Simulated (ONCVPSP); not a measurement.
# Logarithmic derivatives: holmium, ONCV

| Item | Value |
| --- | --- |
| Element | Ho |
| Generator | ONCVPSP 4.0.1 |
| Type | optimised norm-conserving Vanderbilt (ONCV) |
| Functional | PBE |
| Relativity | scalar-relativistic |
| Frozen core | [Xe] 4f10 |
| Valence charge | 3 |
| Reference configuration | 5d1 6s1.75 6p0.25 |
| Partial waves | 6s: rc 3.15 bohr, ncon 3, nbas 8, qcut 1.9 1/bohr, 1 projector; 6p: rc 3.35 bohr, ncon 3, nbas 6, qcut 2.1 1/bohr, 3 projectors, debl 3 Ha; 5d: rc 3.05 bohr, ncon 5, nbas 10, qcut 4.9 1/bohr, 1 projector; f scattering state at 0.04 Ha: rc 3.45 bohr, ncon 5, nbas 9, qcut 3.6 1/bohr, 2 projectors, debl 3.4 Ha |
| Local potential | polynomial inside 2.80 bohr (lpopt 5, dvloc0 0 Ha) |
| Core correction | Teter function, fcfact 4.25, rcfact 1.7 |

The phase is arctan(r·R′/R) of the radial function R(r), unwrapped; energies in Ha, scanned from -2 to 5 Ha. A pole is an energy at which the radial function vanishes at the test radius. The pseudo phase is shifted by a multiple of π to meet the all-electron one at the reference energy, and phase errors are pseudo minus all-electron; the curves can meet again beyond the range given. Levels narrower than the energy grid can be missing from the lists of poles.

For each channel, where are the poles, and over which energies does the pseudopotential scatter like the atom?

| channel | radius (bohr) | reference energy (Ha) | poles, all-electron | poles, pseudo | unbroken range about the reference energy with phases within 0.05 rad | phase error 1 Ha above the reference energy (rad) |
| --- | --- | --- | --- | --- | --- | --- |
| s | 3.20 | -0.17 | 0.67, 3.83 | 0.71, 2.91 | -2.0 to 1.3 | +0.008 |
| p | 3.40 | -0.06 | -1.07, 0.99, 3.85 | 0.92, 3.81 | -0.9 to 1.6 | -0.020 |
| d | 3.09 | -0.09 | 0.18, 2.50 | 0.18, 2.68 | below 0.7 | +0.164 |
| f | 3.50 | 0.04 | -0.34, 1.16, 3.10 | 1.09, 3.11 | -0.3 to 0.3 | -0.030 |

Phases in the d channel:

```json
{"E (Ha)": "-1.98", "all-electron": "1.372", "pseudo": "1.372"}
{"E (Ha)": "-1.62", "all-electron": "1.344", "pseudo": "1.345"}
{"E (Ha)": "-1.26", "all-electron": "1.302", "pseudo": "1.302"}
{"E (Ha)": "-0.90", "all-electron": "1.224", "pseudo": "1.224"}
{"E (Ha)": "-0.54", "all-electron": "1.008", "pseudo": "1.010"}
{"E (Ha)": "-0.18", "all-electron": "-0.605", "pseudo": "-0.604"}
{"E (Ha)": "0.18", "all-electron": "-1.572", "pseudo": "-1.569"}
{"E (Ha)": "0.54", "all-electron": "-1.855", "pseudo": "-1.840"}
{"E (Ha)": "0.90", "all-electron": "-2.609", "pseudo": "-2.456"}
{"E (Ha)": "1.26", "all-electron": "-4.190", "pseudo": "-4.077"}
{"E (Ha)": "1.62", "all-electron": "-4.510", "pseudo": "-4.471"}
{"E (Ha)": "1.98", "all-electron": "-4.623", "pseudo": "-4.597"}
{"E (Ha)": "2.34", "all-electron": "-4.689", "pseudo": "-4.665"}
{"E (Ha)": "2.70", "all-electron": "-4.742", "pseudo": "-4.715"}
{"E (Ha)": "3.06", "all-electron": "-4.799", "pseudo": "-4.761"}
{"E (Ha)": "3.42", "all-electron": "-4.888", "pseudo": "-4.817"}
{"E (Ha)": "3.78", "all-electron": "-5.130", "pseudo": "-4.914"}
{"E (Ha)": "4.14", "all-electron": "-6.756", "pseudo": "-5.221"}
{"E (Ha)": "4.50", "all-electron": "-7.562", "pseudo": "-7.030"}
{"E (Ha)": "4.86", "all-electron": "-7.706", "pseudo": "-7.597"}
```

The ONCVPSP run behind this took 6.8 s of wall time on one thread (processor not recorded).
